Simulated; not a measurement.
Si3+, 11 electrons, occupied as [Ne] 3p1 (not the ground configuration). Method: Dirac Kohn-Sham, PBE, spin-unpolarised, spherical densities, finite nucleus; open shells fill j = l - 1/2 first; Fermi nuclear charge, rms radius 3.1224 fm; computed with a radial shooting solver on a logarithmic mesh with Libxc functionals.

Spin-orbit splittings of the eigenvalues, e(l+1/2) - e(l-1/2), with zeta = 2 splitting/(2l+1) and mean radii in bohr:

[
 {"shell": "2p", "occ.": "6", "splitting (eV)": "0.6537", "zeta (eV)": "0.4358", "<r> j=l-1/2": "0.5324", "<r> j=l+1/2": "0.5346"},
 {"shell": "3p", "occ.": "1", "splitting (eV)": "0.06587", "zeta (eV)": "0.04391", "<r> j=l-1/2": "2.043", "<r> j=l+1/2": "2.047"}
]

Time and hardware: the calculation behind this took 0.08 s of wall time on one thread (processor not recorded).
